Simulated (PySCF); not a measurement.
CH8O2Si2. Atoms are numbered in the order given.

```xyz
13

Si     1.6928     0.9235    -0.0139
Si    -0.3539    -0.2238     0.0232
C     -1.7475     0.8211    -0.6706
O     -0.2716    -1.6730    -0.8142
O     -0.5949    -0.6289     1.6190
H      2.0382     1.3014    -1.4235
H      2.7994     0.0720     0.5204
H      1.6305     2.1871     0.7866
H     -1.8761     1.7426    -0.0797
H     -2.7043     0.2715    -0.6511
H     -1.5521     1.1219    -1.7139
H     -0.4566    -1.6451    -1.7598
H     -1.2072    -1.3589     1.7763
```

Geometry optimised at r2SCAN-D4/def2-SVP. This is a generated structure with no PubChem entry under its InChIKey; it may be hypothetical. Other conformers were not sampled.

These are PBE/def2-TZVP (PySCF) values and carry that method's errors.

Atomic charges (e):

```csv
atom,Löwdin,Mulliken,meta-Löwdin
Si1,0.12,-0.04,0.10
Si2,-0.14,(withheld),1.09
C3,-0.46,-0.49,-0.64
O4,-0.10,-0.47,-0.74
O5,-0.09,-0.48,-0.73
H6,-0.03,-0.03,-0.07
H7,-0.02,-0.01,-0.05
H8,-0.03,-0.02,-0.06
H9,0.14,(withheld),0.14
H10,0.13,(withheld),0.13
H11,0.13,(withheld),0.13
H12,0.17,(withheld),0.35
H13,0.18,(withheld),0.35
```

**Question.** Some entries are withheld; supply them. (The exact figures need the calculation; the answer reports its results.)

**Answer.** 
- Si2, Mulliken: 0.52
- H9, Mulliken: 0.14
- H10, Mulliken: 0.13
- H11, Mulliken: 0.13
- H12, Mulliken: 0.31
- H13, Mulliken: 0.31

**Question.** Give the Mayer and Wiberg (Löwdin basis) orders of the bonds. (An estimate is asked for; the answer gives what the named calculation found.)

**Answer.** 
| bond | Mayer | Wiberg |
|---|---|---|
| Si1–Si2 | 0.92 | 1.05 |
| Si2–C3 | 0.93 | 1.19 |
| Si2–O4 | 1.18 | 1.63 |
| Si2–O5 | 1.26 | 1.66 |
| Si1–H6 | 0.94 | 0.96 |
| Si1–H7 | 0.94 | 0.96 |
| Si1–H8 | 0.93 | 0.96 |
| C3–H9 | 0.94 | 0.90 |
| C3–H10 | 0.94 | 0.90 |
| C3–H11 | 0.94 | 0.90 |
| O4–H12 | 0.88 | 1.02 |
| O5–H13 | 0.88 | 1.01 |
